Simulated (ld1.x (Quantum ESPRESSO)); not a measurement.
## Fm: one change to a TM potential, before and after

ld1.x (Quantum ESPRESSO) 7.5 input, shortened:

```
&input
   title='Fm', zed=100., rel=2, dft='REVPBE', iswitch=3,
   config='[Rn] 5f12 6d0 7s2 7p0', rel_dist='average'
 /
 &inputp
   pseudotype=2, tm=.true., lloc=-1, rcloc=3.20,
   nlcc=.true.
 /
4
7S  1  0   2.00   0.00  3.35  3.35  0.0
7P  2  1   0.00   0.00  3.30  3.30  0.0
6D  3  2   0.00   0.00  3.50  3.50  0.0
5F  4  3  12.00   0.00  1.15  1.15  0.0
 &test
   configts(1)='5f12 6d0 7s2 7p0'
 /
```

Open shells are filled in proportion to 2j + 1 (rel_dist='average').

Change: local potential the s channel.

Cutoffs: the cutoffs (Ry, on a coarse ladder) from which the occupation-weighted sum of valence levels, in a spherical-Bessel basis at the reference potential, stays within 10 and 1 mRy of its value at 400 Ry; they do not see the model core or the augmentation charge, which bear on the density cutoff. Errors are all-electron minus pseudo energies relative to the spin-unpolarised reference configuration.

Q: How do hardness, ghosts and transferability respond?

A: The potential gets neither clearly harder nor softer (180 Ry and 260 Ry → 180 Ry and 260 Ry); a bound ghost appears in p, which as a rule spoils a file; the number of tests that count goes from 6 to 4; of the 3 tests that both files solve, the error grows in 3 and shrinks in 0 by more than 15 % and 0.3 meV (median size 553.0 → 751.5 meV). In the separable form a ghost depends on how the local part lies against the semilocal potential of the channel, so the choice of the local part can create or remove one.

```tsv
quantity	base	changed
cutoff, loose	180 Ry	180 Ry
cutoff, tight	260 Ry	260 Ry
bound ghosts	none	p3/2
tests counted (converged, no solver errors)	6 of 7	4 of 7
error for 5f13 6d0 7s0 7p0, meV [ΔE 6.44 eV]	-553	-752
error for 5f12 6d0 7s0 7p2, meV [ΔE 6.80 eV]	-16	-40
error for 5f10 6d0 7s0 7p0, meV [ΔE 88.51 eV]	-4865	-5957
s: phases at 3.81 bohr within 0.05 rad from the reference energy up to (Ry; the scan ends near 5)	0.4	1.2
p1/2: phases at 3.81 bohr within 0.05 rad from the reference energy up to (Ry; the scan ends near 5)	0.8	1.7
p3/2: phases at 3.81 bohr within 0.05 rad from the reference energy up to (Ry; the scan ends near 5)	0.1	0.2
d3/2: phases at 3.81 bohr within 0.05 rad from the reference energy up to (Ry; the scan ends near 5)	1.2	1.1
d5/2: phases at 3.81 bohr within 0.05 rad from the reference energy up to (Ry; the scan ends near 5)	1.4	1.2
f5/2: phases at 3.81 bohr within 0.05 rad from the reference energy up to (Ry; the scan ends near 5)	n/a	n/a
f7/2: phases at 3.81 bohr within 0.05 rad from the reference energy up to (Ry; the scan ends near 5)	0.7	0.5
```

Base: Tests not counted: 5f12 6d0 7s0 7p0 (solver errors, printed error -91 meV). These tests converged, but a pseudo level misses the all-electron one widely, so the file describes the atom poorly there or has found another state: 5f10 6d0 7s0 7p0: 5f by 5.1 eV (a node warning on the way). Changed file: Tests not counted: 5f12 6d0 7s1 7p0 (solver errors, printed error -12 meV); 5f11 6d0 7s0 7p0 (solver errors, printed error -1.5 eV); 5f12 6d1 7s0 7p0 (solver errors, printed error -20 meV). These tests converged, but a pseudo level misses the all-electron one widely, so the file describes the atom poorly there or has found another state: 5f10 6d0 7s0 7p0: 5f by 6.1 eV (a node warning on the way). A true bound ghost makes a file unfit for plane-wave use even where its test errors are small: the radial tests pick states by their node count and pass the ghost by. Where a test does run into it, the solver fails or the error is huge.

Two timed runs behind this took 3.9 s of wall time each, on one thread (processor not recorded).
